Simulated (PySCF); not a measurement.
Compound: (Cl2In-mu-OMe)2, C2H6Cl4In2O2.
Geometry (PBE0-D3(BJ)/def2-SVP, Å), atoms numbered from 1 in this order:
```
atom  x, y, z in Å
In1   -1.5914   -0.5641   -0.0190
Cl2   -2.5540    0.4868    1.8245
Cl3   -2.8508   -1.9612   -1.3800
O4     0.3616   -1.2744    0.4330
C5     0.7651   -1.9652    1.6010
In6    1.5616    0.1527   -0.5843
Cl7    2.4193    1.6878    0.9450
Cl8    2.6846   -0.8299   -2.3610
O9    -0.3882    0.8202   -1.0993
C10   -0.7055    2.1967   -1.2231
H11    0.0694   -2.7920    1.8114
H12    1.7654   -2.4019    1.4495
H13    0.7992   -1.2953    2.4762
H14    0.0573    2.7016   -1.8364
H15   -1.6755    2.3106   -1.7311
H16   -0.7526    2.6936   -0.2401
```

Computed at PBE0/pcSseg-1 (def2-TZVP on In) (PySCF, non-relativistic but for the core potentials past Kr), with Q(35Cl) = −0.0817 b, Q(17O) = −0.0256 b: Cl2, 35Cl (I = 3/2): χzz = -42.30 MHz, η = 0.093; Cl3, 35Cl (I = 3/2): χzz = -45.01 MHz, η = 0.077; O4, 17O (I = 5/2): χzz = -9.188 MHz, η = 0.955; O9, 17O (I = 5/2): χzz = -9.050 MHz, η = 0.913.

(1) Where would the pure quadrupole (NQR) lines of 35Cl at Cl2 fall for the rigid, isolated species?

(2) Where would the pure quadrupole (NQR) lines of 35Cl at Cl3 fall for the rigid, isolated species?

(3) Where would the pure quadrupole (NQR) lines of 17O at O4 fall for the rigid, isolated species?

(4) Find the zero-field quadrupole resonance frequencies of 17O at O9.

(5) Apply the simplest Townes–Dailey estimate (no s hybridisation, no π bonding), ionic character = 1 − χzz/χ0, where χ0 is the coupling for one missing p electron along the bond: −109.74 MHz for 35Cl.

## Answers

(1) From ν = (|χ|/2)√(1 + η²/3): ν = 21.18 MHz (chlorine bonded to In). For 37Cl the ratio of quadrupole moments, 0.7881, gives 16.69 MHz.

(2) From ν = (|χ|/2)√(1 + η²/3): ν = 22.53 MHz (chlorine bonded to In). For 37Cl the ratio of quadrupole moments, 0.7881, gives 17.75 MHz.

(3) From the eigenvalues of H = χ/[4I(2I − 1)] × [3Iz² − I(I + 1) + η(Ix² − Iy²)], steps between neighbouring levels, labelled as for η = 0: ±1/2↔±3/2 2.359 MHz, ±3/2↔±5/2 2.448 MHz (oxygen bonded to C and 2 In).

(4) From the eigenvalues of H = χ/[4I(2I − 1)] × [3Iz² − I(I + 1) + η(Ix² − Iy²)], steps between neighbouring levels, labelled as for η = 0: ±1/2↔±3/2 2.259 MHz, ±3/2↔±5/2 2.428 MHz (oxygen bonded to C and 2 In).

(5) Cl2 on In1: 1 − (-42.30)/(-109.74) = 0.61; Cl3 on In1: 1 − (-45.01)/(-109.74) = 0.59. In this model a purely covalent bond gives χ0 and a free halide ion gives zero; s hybridisation or π bonding, where present, is counted here as ionic character.

In a crystal, neighbours and librations shift these lines. Atoms past krypton carry effective core potentials; spin–orbit coupling is left out. With a basis this small, the couplings can be 20 % off.

The run behind these numbers computed NMR shieldings as well. Hardware: one thread of an Arm Neoverse V1, no GPU, shared host. Cost: 1.9 min of wall time (with the writing of density and orbital grids), 1.6 GiB resident at most.

One conformer stands for the species.
